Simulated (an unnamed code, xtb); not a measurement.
Molecule: C2 (charge -2, singlet). SMILES: [C][C-2]

Atoms: C1, C2. Bonds: C1-C2.

This is the acetylide dianion, isoelectronic with N2, computed in isolation. The free dianion is unstable to electron loss; in the def2-TZVP calculations the finite basis keeps the extra electrons on the molecule.

Optimised bond lengths (Å) and angles (degrees) at several levels: GFN-FF with xtb; HF/def2-TZVP with the unnamed code; B3LYP-D3(BJ)/def2-TZVP with the unnamed code; PBE0/def2-TZVP with the unnamed code; MP2/def2-TZVP with the unnamed code.

```json
[
 {"coordinate": "C1-C2", "GFN-FF": "1.529", "HF/def2-TZVP": "1.255", "B3LYP-D3(BJ)/def2-TZVP": "1.269", "PBE0/def2-TZVP": "1.271", "MP2/def2-TZVP": "___"}
]
```

Question: Fill in the missing entries.

Answer: 
- C1-C2, MP2/def2-TZVP: 1.285
